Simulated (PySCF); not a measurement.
Someone meant to run HF/6-311G** run with PySCF on CH5Si (SMILES C[SiH2]), doublet, geometry from GFN2-xTB.

PySCF was given this input:
```python
from pyscf import gto, scf

mol = gto.Mole()
mol.atom = '''
C    -1.19243168   -0.16784419    0.12828578
Si    0.66435470    0.08504505   -0.14296576
H    -1.77784666    0.57243506   -0.41016203
Hh    -1.51335466   -1.15062903   -0.20606812
H    -1.44525161   -0.08155527    1.18441817
H     1.11180308    1.43180120    0.19041623
H     1.47827415   -0.95561745    0.47320178
'''
mol.basis = '6-311g**'
mol.charge = 0
mol.spin = 1
mol.verbose = 5
mol.build()

mf = scf.UHF(mol)
mf.kernel()
```

The log (banner, timings and long lists left out):

```
Traceback (most recent call last):
  File "input.py", line 17, in <module>
  File "site-packages/pyscf/gto/mole.py", line 2558, in build
  File "site-packages/pyscf/gto/mole.py", line 394, in format_atom
  File "site-packages/pyscf/gto/mole.py", line 394, in <listcomp>
  File "site-packages/pyscf/gto/mole.py", line 373, in str2atm
  File "site-packages/pyscf/data/elements.py", line 1218, in _atom_symbol
RuntimeError: Unsupported atom symbol HH
```

Problem. Find the mistake and give the fix.

Solution. The element symbol of atom 4 was typed as Hh. The program stops before any SCF cycle: `RuntimeError: Unsupported atom symbol HH`. Mend: type H.
```diff
 mol.atom = '''
-C    -1.19243168   -0.16784419    0.12828578
-Si    0.66435470    0.08504505   -0.14296576
-H    -1.77784666    0.57243506   -0.41016203
-Hh    -1.51335466   -1.15062903   -0.20606812
-H    -1.44525161   -0.08155527    1.18441817
-H     1.11180308    1.43180120    0.19041623
-H     1.47827415   -0.95561745    0.47320178
+    C    -1.192432   -0.167844    0.128286
+    Si    0.664355    0.085045   -0.142966
+    H    -1.777847    0.572435   -0.410162
+    H    -1.513355   -1.150629   -0.206068
+    H    -1.445252   -0.081555    1.184418
+    H     1.111803    1.431801    0.190416
+    H     1.478274   -0.955617    0.473202
 '''
```
The mended run converges to -329.68668 Eh.
